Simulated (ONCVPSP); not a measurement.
## LDA (Perdew-Zunger) ONCV dataset for Fr, scalar-relativistic all-electron reference.

ONCVPSP 4.0.1 input, shortened (lines: element, Z, core and valence counts, functional; n l f; lmax; l rc ep ncon nbas qcut; lloc lpopt rc5 dvloc0; l nproj debl; icmod fcfact rcfact), LDA (Perdew-Zunger), scalar-relativistic:

```
  Fr 87.00   13    4        3      upf
    1    0    2.00
    2    0    2.00
    2    1    6.00
    3    0    2.00
    3    1    6.00
    3    2   10.00
    4    0    2.00
    4    1    6.00
    4    2   10.00
    4    3   14.00
    5    0    2.00
    5    1    6.00
    5    2   10.00
    6    0    2.00
    6    1    6.00
    7    0    0.75
    7    1    0.25
    2
    0    3.30    0.00    5    9    4.20
    1    3.45    0.00    3    6    3.70
    2    3.35    0.19    4    8    2.90
    4    5    2.95    0.00
    0    2    3.50
    1    2    2.30
    2    2    1.40
    3    5.75    1.15
```

In the d channel the program set the typed energies aside and used 0.050, 1.450 Ha.

Poles of the logarithmic derivatives, all-electron (AE) and pseudo (PS). Narrow ghost or core levels that the grid stepped over were put in at their known energies. s: poles at -1.0, 1.3, 4.7 (AE) and -1.0, 1.2, 3.1 (PS) Ha. p: poles at -0.3, 1.7, 4.9 (AE) and -0.3, 1.5, 3.5 (PS) Ha. d: poles at -2.1, 0.6, 3.0 (AE) and 0.6, 2.9 (PS) Ha. Test radii: s 3.34, p 3.51, d 3.41 bohr.

- Cutoffs needed: 5.4 Ha and 6.8 Ha (the cutoffs (Ha) at which the residual kinetic energy of the hardest occupied pseudo-wave falls to 1 and 0.1 mHa per electron)
- Ghost test: no bound ghost flagged; no localised positive-energy state flagged
- Largest excitation error: -33 meV (all-electron minus pseudo) for 6s2 6p5 7s1 7p0, out of 4 test configurations
- rms error of d²Exc/dni dnj: 4.62 mHa without and 1.18 mHa with the model core

Time and hardware: the ONCVPSP run behind this took 16 s (wall time) on one thread (processor not recorded).
